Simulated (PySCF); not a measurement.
Excitation energies in several basis sets

Compound: C3H11FSi2.
Structure used (PBE0-D3(BJ)/def2-SVP), in Å, numbered top down from 1:
```xyz
17
C3H11FSi2 angstrom
C      1.2036   -1.3095   -0.5334
C      0.3520   -1.0560    0.6902
F     -0.6365   -2.0341    0.7349
C     -0.3222    0.3118    0.7448
Si    -1.8477    0.4297   -0.3840
Si     0.8480    1.7726    0.4715
H      2.0848   -0.6498   -0.5453
H      1.5588   -2.3496   -0.5259
H      0.6325   -1.1443   -1.4588
H      0.9656   -1.1974    1.5981
H     -0.7248    0.4565    1.7650
H     -2.2335    1.8719   -0.4949
H     -1.5388   -0.0706   -1.7567
H     -3.0074   -0.3244    0.1718
H      1.1678    1.9492   -0.9783
H      0.1991    3.0179    0.9775
H      2.1315    1.5557    1.2118
```

TDDFT with PBE0 (PySCF), vertical singlets, core orbitals frozen in the response, spherical d and f functions. The structure is a single PBE0-D3(BJ)/def2-SVP conformer in the gas phase; no vibrational or solvent corrections.

```
      basis  functions  diffuse  S1 (eV)  S2 (eV)  S3 (eV)  S4 (eV)  S5 (eV)  LUMO (eV)  α (au)
     6-31G*        114       no     8.12     8.42     8.70     8.75     8.84       0.82    76.6
    6-31+G*        138      yes     7.53     7.82     8.04     8.21     8.32      -0.06    86.1
   def2-SVP        147       no     8.14     8.42     8.49     8.71     8.77       0.73    81.9
  def2-SVPD        219      yes     7.74     8.02     8.20     8.28     8.40       0.22    93.0
aug-cc-pVDZ        245      yes     7.40     7.68     7.83     8.00     8.09      -0.22    94.8
  def2-TZVP        264       no     7.76     8.05     8.20     8.41     8.45       0.32    90.1
```

Compare the sets with the largest diffuse one.

States are compared by their number. Against the largest diffuse basis here (aug-cc-pVDZ, itself not a converged limit), sets without diffuse functions differ by up to 0.73 eV in S1 and 0.76 eV in S5; the smaller diffuse sets differ by up to 0.34 and 0.31 eV. State by state, the largest deviation of a set without diffuse functions is S1 0.73, S2 0.74, S3 0.86, S4 0.76, S5 0.76 eV. The same number needn't mean the same state in each row. Against aug-cc-pVDZ the polarisability deviates by -19% in 6-31G*, -9% in 6-31+G*, -14% in def2-SVP, -2% in def2-SVPD, -5% in def2-TZVP. A single + in a Pople set puts diffuse functions on heavy atoms only.

Wall time of the runs with 17 atoms in the input: TDDFT PBE0/6-31G*, 13 s; TDDFT PBE0/def2-SVP, 19 s; TDDFT PBE0/6-31+G*, 23 s; TDDFT PBE0/def2-TZVP, 46 s; TDDFT PBE0/aug-cc-pVDZ, 53 s; TDDFT PBE0/def2-SVPD, 2.9 min. They ran on one thread (processor not recorded). This isn't a like-for-like benchmark.
